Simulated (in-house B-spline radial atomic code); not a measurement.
Ionisation energies along the 13-electron series, configuration [Ne] 3s2 3p1, as differences of self-consistent energies. Dirac energy differences include first-order Breit, QED and recoil terms. NIST's values go from ground level to ground level; the uncertainty of those that are theory runs from under 0.1 % in few-electron ions to several per cent in heavy many-electron ones. Computed with a B-spline radial code for spherical atoms: Dirac-Hartree-Fock, average of the configuration, finite nuclei.

For ions that NIST doesn't list, the configuration is carried over from the isoelectronic series.

```json
{"ion": "Cm83+", "configuration after": "[Ne] 3s2", "ionisation energy (eV)": "12069.7", "IE/(q+1)² (eV)": "1.7106", "Breit and QED recoil part (eV)": "-20.489", "tabulated value (eV)": "12950", "tabulated kind": "tabulated theory", "computed minus tabulated (eV)": "-880"}
{"ion": "Bk84+", "configuration after": "[Ne] 3s2", "ionisation energy (eV)": "12374.3", "IE/(q+1)² (eV)": "1.7127", "Breit and QED recoil part (eV)": "-21.331", "tabulated value (eV)": "13300", "tabulated kind": "tabulated theory", "computed minus tabulated (eV)": "-926"}
{"ion": "Cf85+", "configuration after": "[Ne] 3s2", "ionisation energy (eV)": "12683.8", "IE/(q+1)² (eV)": "1.715", "Breit and QED recoil part (eV)": "-22.202", "tabulated value (eV)": "13660", "tabulated kind": "tabulated theory", "computed minus tabulated (eV)": "-976"}
{"ion": "Es86+", "configuration after": "[Ne] 3s2", "ionisation energy (eV)": "12998.2", "IE/(q+1)² (eV)": "1.7173", "Breit and QED recoil part (eV)": "-23.103", "tabulated value (eV)": "14030", "tabulated kind": "tabulated theory", "computed minus tabulated (eV)": "-1032"}
{"ion": "Fm87+", "configuration after": "[Ne] 3s2", "ionisation energy (eV)": "13317.7", "IE/(q+1)² (eV)": "1.7197", "Breit and QED recoil part (eV)": "-24.036", "tabulated value (eV)": "14400", "tabulated kind": "tabulated theory", "computed minus tabulated (eV)": "-1082"}
{"ion": "Md88+", "configuration after": "[Ne] 3s2", "ionisation energy (eV)": "13642.3", "IE/(q+1)² (eV)": "1.7223", "Breit and QED recoil part (eV)": "-25.001", "tabulated value (eV)": "14800", "tabulated kind": "tabulated theory", "computed minus tabulated (eV)": "-1158"}
{"ion": "No89+", "configuration after": "[Ne] 3s2", "ionisation energy (eV)": "13972.1", "IE/(q+1)² (eV)": "1.7249", "Breit and QED recoil part (eV)": "-26", "tabulated value (eV)": "15200", "tabulated kind": "tabulated theory", "computed minus tabulated (eV)": "-1228"}
{"ion": "Lr90+", "configuration after": "[Ne] 3s2", "ionisation energy (eV)": "14307.2", "IE/(q+1)² (eV)": "1.7277", "Breit and QED recoil part (eV)": "-27.035", "tabulated value (eV)": "15600", "tabulated kind": "tabulated theory", "computed minus tabulated (eV)": "-1293"}
{"ion": "Rf91+", "configuration after": "[Ne] 3s2", "ionisation energy (eV)": "14647.6", "IE/(q+1)² (eV)": "1.7306", "Breit and QED recoil part (eV)": "-28.106", "tabulated value (eV)": "16000", "tabulated kind": "tabulated theory", "computed minus tabulated (eV)": "-1352"}
{"ion": "Db92+", "configuration after": "[Ne] 3s2", "ionisation energy (eV)": "14993.6", "IE/(q+1)² (eV)": "1.7336", "Breit and QED recoil part (eV)": "-29.214", "tabulated value (eV)": "16400", "tabulated kind": "tabulated theory", "computed minus tabulated (eV)": "-1406"}
{"ion": "Sg93+", "configuration after": "[Ne] 3s2", "ionisation energy (eV)": "15345.3", "IE/(q+1)² (eV)": "1.7367", "Breit and QED recoil part (eV)": "-30.362", "tabulated value (eV)": "16800", "tabulated kind": "tabulated theory", "computed minus tabulated (eV)": "-1455"}
{"ion": "Bh94+", "configuration after": "[Ne] 3s2", "ionisation energy (eV)": "15702.6", "IE/(q+1)² (eV)": "1.7399", "Breit and QED recoil part (eV)": "-31.551", "tabulated value (eV)": "17300", "tabulated kind": "tabulated theory", "computed minus tabulated (eV)": "-1597"}
{"ion": "Hs95+", "configuration after": "[Ne] 3s2", "ionisation energy (eV)": "16065.9", "IE/(q+1)² (eV)": "1.7433", "Breit and QED recoil part (eV)": "-32.783", "tabulated value (eV)": "17700", "tabulated kind": "tabulated theory", "computed minus tabulated (eV)": "-1634"}
{"ion": "Mt96+", "configuration after": "[Ne] 3s2", "ionisation energy (eV)": "16435.0", "IE/(q+1)² (eV)": "1.7467", "Breit and QED recoil part (eV)": "-34.059", "tabulated value (eV)": "18200", "tabulated kind": "tabulated theory", "computed minus tabulated (eV)": "-1765"}
{"ion": "Ds97+", "configuration after": "[Ne] 3s2", "ionisation energy (eV)": "16810.4", "IE/(q+1)² (eV)": "1.7504", "Breit and QED recoil part (eV)": "-35.38", "tabulated value (eV)": "18600", "tabulated kind": "tabulated theory", "computed minus tabulated (eV)": "-1790"}
{"ion": "Rg98+", "configuration after": "[Ne] 3s2", "ionisation energy (eV)": "17192.0", "IE/(q+1)² (eV)": "1.7541", "Breit and QED recoil part (eV)": "-36.748", "tabulated value (eV)": "-", "tabulated kind": "-", "computed minus tabulated (eV)": "-"}
{"ion": "Cn99+", "configuration after": "[Ne] 3s2", "ionisation energy (eV)": "17580.1", "IE/(q+1)² (eV)": "1.758", "Breit and QED recoil part (eV)": "-38.163", "tabulated value (eV)": "-", "tabulated kind": "-", "computed minus tabulated (eV)": "-"}
{"ion": "Fl101+", "configuration after": "[Ne] 3s2", "ionisation energy (eV)": "18376.4", "IE/(q+1)² (eV)": "1.7663", "Breit and QED recoil part (eV)": "-41.135", "tabulated value (eV)": "-", "tabulated kind": "-", "computed minus tabulated (eV)": "-"}
{"ion": "Mc102+", "configuration after": "[Ne] 3s2", "ionisation energy (eV)": "18784.9", "IE/(q+1)² (eV)": "1.7707", "Breit and QED recoil part (eV)": "-42.695", "tabulated value (eV)": "-", "tabulated kind": "-", "computed minus tabulated (eV)": "-"}
{"ion": "Lv103+", "configuration after": "[Ne] 3s2", "ionisation energy (eV)": "19200.7", "IE/(q+1)² (eV)": "1.7752", "Breit and QED recoil part (eV)": "-44.305", "tabulated value (eV)": "-", "tabulated kind": "-", "computed minus tabulated (eV)": "-"}
{"ion": "Ts104+", "configuration after": "[Ne] 3s2", "ionisation energy (eV)": "19623.9", "IE/(q+1)² (eV)": "1.7799", "Breit and QED recoil part (eV)": "-45.965", "tabulated value (eV)": "-", "tabulated kind": "-", "computed minus tabulated (eV)": "-"}
{"ion": "Og105+", "configuration after": "[Ne] 3s2", "ionisation energy (eV)": "20054.9", "IE/(q+1)² (eV)": "1.7849", "Breit and QED recoil part (eV)": "-47.676", "tabulated value (eV)": "-", "tabulated kind": "-", "computed minus tabulated (eV)": "-"}
```

Where a p, d or f electron is removed, the computed value is a mean over both j, so it misses the tabulated one by a part of the spin-orbit splitting; averaging over terms and missing correlation add to the gap, relatively most at low charge.

Run times: 44 timed runs behind this took 0.23 to 0.86 s of wall time each (median 0.4 s), on one thread (processor not recorded).
